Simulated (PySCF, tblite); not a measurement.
Isomers of C5H9NOSi2. All values are computed: GFN2-xTB (tblite) harmonic vibrations without scaling, gas phase. The method is semi-empirical: single wavenumbers can be off by several per cent or more. Modes of hydrogen on silicon can be 10 to 20 % off. One conformer each.

Electronic energies: PBE0/pcSseg-1 single points on the GFN2-xTB geometries (PySCF, gas phase).

```json
{"SMILES": "N#CC1=C(CCO)[SiH2][SiH2]1", "electronic energy, lowest = 0 (kJ/mol)": "311.5"}
{"SMILES": "N#C[Si]1(O[SiH3])CC=CC1", "electronic energy, lowest = 0 (kJ/mol)": "0.0"}
{"SMILES": "C=C1C[C@](C#N)(O[SiH3])[SiH2]1", "electronic energy, lowest = 0 (kJ/mol)": "337.0"}
{"SMILES": "N#C[C@@]12CO[C@@H](C1)[SiH2][SiH2]2", "electronic energy, lowest = 0 (kJ/mol)": "264.8"}
{"SMILES": "O=CNC1=C[SiH2]C=C[SiH2]1", "electronic energy, lowest = 0 (kJ/mol)": "208.7"}
{"SMILES": "C#CC(=O)[C@@H]1C[SiH2][Si@H]1N", "electronic energy, lowest = 0 (kJ/mol)": "367.8"}
```

How do GFN2-xTB zero-point energies change the relative energies?

```json
{"SMILES": "N#C[Si]1(O[SiH3])CC=CC1", "ZPE (kJ/mol)": "324.6", "of it from modes above 1550 cm⁻¹": "173.1", "electronic (kJ/mol)": "0.0", "with ZPE, lowest = 0 (kJ/mol)": "0.0", "lowest mode (cm⁻¹)": "19i", "rings": "1"}
{"SMILES": "O=CNC1=C[SiH2]C=C[SiH2]1", "ZPE (kJ/mol)": "320.2", "of it from modes above 1550 cm⁻¹": "172.8", "electronic (kJ/mol)": "208.7", "with ZPE, lowest = 0 (kJ/mol)": "204.2", "lowest mode (cm⁻¹)": "39", "rings": "1"}
{"SMILES": "N#C[C@@]12CO[C@@H](C1)[SiH2][SiH2]2", "ZPE (kJ/mol)": "326.8", "of it from modes above 1550 cm⁻¹": "155.6", "electronic (kJ/mol)": "264.8", "with ZPE, lowest = 0 (kJ/mol)": "267.0", "lowest mode (cm⁻¹)": "93", "rings": "2"}
{"SMILES": "N#CC1=C(CCO)[SiH2][SiH2]1", "ZPE (kJ/mol)": "320.0", "of it from modes above 1550 cm⁻¹": "167.9", "electronic (kJ/mol)": "311.5", "with ZPE, lowest = 0 (kJ/mol)": "306.9", "lowest mode (cm⁻¹)": "59", "rings": "1"}
{"SMILES": "C=C1C[C@](C#N)(O[SiH3])[SiH2]1", "ZPE (kJ/mol)": "310.6", "of it from modes above 1550 cm⁻¹": "165.5", "electronic (kJ/mol)": "337.0", "with ZPE, lowest = 0 (kJ/mol)": "323.0", "lowest mode (cm⁻¹)": "31", "rings": "1"}
{"SMILES": "C#CC(=O)[C@@H]1C[SiH2][Si@H]1N", "ZPE (kJ/mol)": "320.6", "of it from modes above 1550 cm⁻¹": "177.9", "electronic (kJ/mol)": "367.8", "with ZPE, lowest = 0 (kJ/mol)": "363.8", "lowest mode (cm⁻¹)": "57", "rings": "1"}
```

The zero-point energies span 16.2 kJ/mol, from `C=C1C[C@](C#N)(O[SiH3])[SiH2]1` to `N#C[C@@]12CO[C@@H](C1)[SiH2][SiH2]2`. Slightly imaginary modes are left out of the zero-point energy: `N#C[Si]1(O[SiH3])CC=CC1` 18.7i cm⁻¹. The order is unchanged.

And how do the electronic energies of GFN2-xTB itself compare?

`N#C[Si]1(O[SiH3])CC=CC1` 0.0; `O=CNC1=C[SiH2]C=C[SiH2]1` 215.4; `N#C[C@@]12CO[C@@H](C1)[SiH2][SiH2]2` 197.9; `N#CC1=C(CCO)[SiH2][SiH2]1` 324.5; `C=C1C[C@](C#N)(O[SiH3])[SiH2]1` 152.5; `C#CC(=O)[C@@H]1C[SiH2][Si@H]1N` 331.8 kJ/mol, lowest = 0. Against the energies above, taken from the same isomer `N#C[Si]1(O[SiH3])CC=CC1`, the largest difference is 184.5 kJ/mol.

What do entropy and thermal enthalpy add at 298.15 K and 1 bar (rigid rotor, harmonic oscillator, one conformer each)?

```
                             SMILES  point group  symmetry number  S (J/(mol K))  H − H(0) (kJ/mol)  ZPE + H − H(0) − TS (kJ/mol)
           O=CNC1=C[SiH2]C=C[SiH2]1           Cs                1          416.7              30.17                         226.1
N#C[C@@]12CO[C@@H](C1)[SiH2][SiH2]2           C1                1          400.9              28.70                         235.9
          N#CC1=C(CCO)[SiH2][SiH2]1           C1                1          435.9              32.72                         222.8
     C=C1C[C@](C#N)(O[SiH3])[SiH2]1           C1                1          449.3              33.44                         210.1
     C#CC(=O)[C@@H]1C[SiH2][Si@H]1N           C1                1          445.1              33.98                         221.9
```

Not tabulated: `N#C[Si]1(O[SiH3])CC=CC1` (lowest mode only 19i cm⁻¹).

Wall-clock times with 18 atoms in the input: PBE0/pcSseg-1 NMR shielding in PySCF (6 runs), 34 to 95 s each. They ran on one thread of various Arm Neoverse processors. The hosts were shared with other jobs.
